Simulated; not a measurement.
Reactions of C$_{3}$H$_{4}$Cl$_{2}$OZr, SMILES `C#[C][Zr]([Cl])([Cl])[O]C`.

Gas-phase electronic energies from the program, PBE0-D4/def2-TZVP geometries. CBS: MP2 limit from def2 TZ/QZ plus the TZ coupled-cluster correction, frozen cores. This one scheme is used for every species. Elements past krypton have def2 core potentials. For Se, Zr outer-core shells are correlated without core-valence functions, which leaves a few kJ/mol of doubt a bond. Scalar relativity is left out up to krypton. Each species was taken in one conformer, which may not be the lowest.

**Question.** Order these by ΔE at CCSD(T)/CBS, lowest first. (An estimate is asked.)
A. `C#[C][Zr]([Cl])([Cl])[O]C` + HCl → `C#[C][Zr]([Cl])([Cl])[Cl]` + CH₃OH
B. `C#[C][Zr]([Cl])([Cl])[O]C` + CH₄ → `C[O][Zr]([CH3])([Cl])[Cl]` + `C#C`
C. `C#[C][Zr]([Cl])([Cl])[O]C` + H–F → `C#[C][Zr]([F])([Cl])[Cl]` + CH₃OH
D. `C#[C][Zr]([Cl])([Cl])[O]C` + `CC[SeH]` → `C[O][Zr]([CH3])([Cl])[Cl]` + `C#CC[SeH]`
E. `C#[C][Zr]([Cl])([Cl])[O]C` + `CC(C)(C)N` → `C[O][Zr]([Cl])([Cl])[NH]C(C)(C)C` + `C#C`

**Answer.** E (-50.8 kJ/mol), C (-12.2 kJ/mol), A (-1.2 kJ/mol), D (+56.7 kJ/mol), B (+74.1 kJ/mol).

Largest T1 diagnostic: 0.016, for `C#[C][Zr]([F])([Cl])[Cl]`.

Wall-clock times of runs on species here: PBE0-D4/def2-TZVP vibrational analysis (12 runs), 1.2 s to 5.1 min each. They ran on 2 to 4 threads of Arm Neoverse V1 (where recorded), plus one NVIDIA H100 GPU for 2 of the runs. Some shared hosts and GPUs; development build.
